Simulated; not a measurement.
Reactions of `CCC(C)(O)CC`.

Gas-phase electronic energies from the program, PBE0-D4/def2-TZVP geometries. CCSD(T)/CBS is the MP2 limit (def2-TZVPP, def2-QZVPP) plus CCSD(T) − MP2 in def2-TZVPP, frozen cores. This one scheme is used for every species. Functionals use def2-TZVPP. Triplets are unrestricted, without spin–orbit coupling. For Ga, Ge outer-core shells are correlated without core-valence functions, which leaves a few kJ/mol of doubt a bond. Scalar relativity is left out up to krypton. One conformer a species, not always the lowest.

| reaction | r2SCAN-D4 (eV) | ωB97M-V (eV) | CCSD(T)/CBS(def2) (eV) |
| --- | --- | --- | --- |
| `CCC(C)(O)CC` → `CC(C)CC(C)O` | 0.07 | 0.08 | 0.07 |
| `CCC(C)(O)CC` + `[SiH3]OBS` → `CSBO[SiH3]` + `CCC(C)(C)O` | 0.04 | 0.07 | 0.07 |
| `CCC(C)(O)CC` → `CCCOCCC` | 0.57 | 0.60 | 0.63 |
| `CCC(C)(O)CC` + H₂ → `CCC(C)(C)O` + CH₄ | -0.73 | -0.72 | -0.71 |
| `CCC(C)(O)CC` → `[CH2]` (triplet) + `CCC(O)CC` | 4.38 | 4.66 | 4.65 |
| `CCC(C)(O)CC` → `[CH2]` (triplet) + `CCC(C)(C)O` | 4.26 | 4.54 | 4.51 |
| `CCC(C)(O)CC` + `[SH][GeH3]` → `C[S][GeH3]` + `CCC(O)CC` | 0.23 | 0.26 | 0.26 |
| `CCC(C)(O)CC` + `[BH2][GaH][OH]` → `[BH2][GaH][O]CC` + `CCC(C)O` | 0.50 | 0.54 | 0.57 |
| `CCC(C)(O)CC` + H₂ → `CCC(C)O` + `CC` | -0.52 | -0.50 | -0.48 |
| `CCC(C)(O)CC` + `CN[SiH](N)F` → `CN(C)[SiH](N)F` + `CCC(C)(C)O` | 0.26 | 0.27 | 0.28 |

Largest T1 diagnostic: 0.015, for `[BH2][GaH][OH]`.

Wall times of runs on species here (2 to 21 atoms): PBE0-D4/def2-TZVPP single point (18 runs), 0.05 to 12 s each on 2 to 4 threads, plus one NVIDIA H100 GPU for 7 of the runs; PBE0-D4/def2-TZVP vibrational analysis (11 runs), 0.15 s to 2.8 min each on 2 to 4 threads. They ran on various AMD EPYC, Arm Neoverse and Intel Xeon processors (where recorded). Some hosts and some GPUs were shared, and the program was a development build.
